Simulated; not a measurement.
Species: Se2+. Configuration: [Ar] 3d8 4s2 4p4 (not the ground configuration).

Method: scalar-relativistic Kohn-Sham, SCAN, spin-polarised, spherical densities, finite nucleus; open shells are filled with parallel spins first; meta-GGA in the generalised Kohn-Sham scheme; Fermi nuclear charge, rms radius 4.14 fm; computed with a radial shooting solver on a logarithmic mesh with Libxc functionals.

Energy parts (hartree):
| part | energy |
|---|---|
| total | -2425.02818 |
| kinetic | 2474.93636 |
| electron-nucleus | -5793.28443 |
| Hartree | 979.76478 |
| exchange-correlation | -86.44489 |

Orbitals (lengths in bohr, moments of r in powers of bohr; <r^-3> diverges for s and p1/2):
orbital,occ.,eigenvalue (hartree),<r^4>,<r^2>,<r^-3>,<r>
1s up,1,-462.7857,0.00001768,0.002618,-,0.04409
1s down,1,-462.7758,0.00001768,0.002618,-,0.04409
2s up,1,-61.73631,0.003541,0.04521,-,0.1958
2s down,1,-61.62785,0.003524,0.04510,-,0.1956
2p up,3,-54.45611,0.002588,0.03589,1226,0.1712
2p down,3,-54.36997,0.002573,0.03580,1228,0.1710
3s up,1,-9.94868,0.2074,0.3630,-,0.5622
3s down,1,-9.78623,0.2094,0.3649,-,0.5638
3p up,3,-7.62990,0.2468,0.3841,184.2,0.5734
3p down,3,-7.46437,0.2500,0.3868,181.9,0.5755
3d up,5,-3.84206,0.3702,0.4213,22.19,0.5865
3d down,3,-3.66338,0.3829,0.4281,21.91,0.5910
4s up,1,-1.69856,11.73,2.778,-,1.567
4s down,1,-1.57971,12.50,2.856,-,1.587
4p up,3,-1.16534,20.35,3.605,20.28,1.778
4p down,1,-1.05751,22.68,3.773,19.28,1.816

The highest occupied level is 4p down at -28.776 eV. The electron density at the nucleus is 4.029e+04 e/bohr^3 (large components only). The spin density at the nucleus is 0.436 e/bohr^3 (1s -0.418, 2s -3.921, 3s 3.485, 4s 1.291).

Empty levels of this run are not shown, since the potential may be unsettled where no density lies.

The calculation behind this took 0.37 s of wall time on one thread (processor not recorded).
